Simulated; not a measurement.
**Abstraction of H: SnH3Br + CH5GeS → SnH2Br + CH6GeS**

Species: SnH3Br `[Br][SnH3]`, singlet; CH5GeS `C[S][GeH2]`, doublet; SnH2Br `[Br][SnH2]`, doublet; CH6GeS `C[S][GeH3]`, singlet. A radical takes H: the energy is the difference in strength between the Sn–H bond broken and the Ge–H bond made.

Shapes, held fixed at every level: PBE0-D4/def2-TZVP. Flexible molecules stand in one conformer, not always the lowest. Programs: an electronic-structure code. The zero-point and thermal change to 298 K, harmonic and unscaled (PBE0-D4/def2-TZVP), is +2.2 kJ/mol.

```
                level                    kind  ΔH(298 K) (kJ/mol)  less CCSD(T)/def2-TZVPP core time (sum over the molecules)
       MP2/def2-TZVPP     perturbation theory               -34.3                     -2.0                                  –
  BHLYP-D4/def2-TZVPP           global hybrid               -33.3                     -1.0                               25 s
r2SCAN0-D4/def2-TZVPP           global hybrid               -32.4                     -0.1                               45 s
   wB97X-V/def2-TZVPP  range-separated hybrid               -31.5                     +0.8                               69 s
    B2PLYP/def2-TZVPP           double hybrid               -33.1                     -0.8                               39 s
     CCSD(T)/def2-SVP   coupled cluster or CI               -35.2                     -2.9                               44 s
        CCSD/def2-SVP   coupled cluster or CI               -35.7                     -3.4                                  –
   CCSD(T)/def2-TZVPP   coupled cluster or CI               -32.3                      0.0                             11 min
```

The highest level, CCSD(T)/def2-TZVPP, gives ΔH(298 K) = -32.3 kJ/mol; the levels span -35.7 to -31.5. The column of differences is taken from that level and isn't an error. No measured value is set beside it here. Open shells run unrestricted. For atoms past krypton def2 sets carry core potentials with scalar relativity. Relativity is left out for Br, Ge. Outer-core shells of Br, Ge, Sn are correlated, in sets that cover them unevenly. Core time is wall time times threads, on shared x86 and Arm servers, and rough.

Timing: 28 timed runs behind this (inputs of 4 to 9 atoms) needed 1.5 s to 2.4 min of wall time each (median 5.5 s), on 2 to 4 threads of Arm Neoverse V2 (where recorded), plus one NVIDIA H100 GPU for one of the runs. Of these: BHLYP-D4/def2-TZVPP single point (4 runs), 2 to 2.8 s each on 2 to 4 threads; r2SCAN0-D4/def2-TZVPP single point (4 runs), 3.2 to 5.5 s each on 2 to 4 threads; wB97X-V/def2-TZVPP single point (4 runs), 4.6 to 8.5 s each on 2 to 4 threads; PBE0-D4/def2-TZVP vibrational analysis (4 runs), 31 to 85 s each on 2 to 4 threads. Each time covers all that its run computed. Some hosts and some GPUs were shared, so the times are rough. The program was a development build.
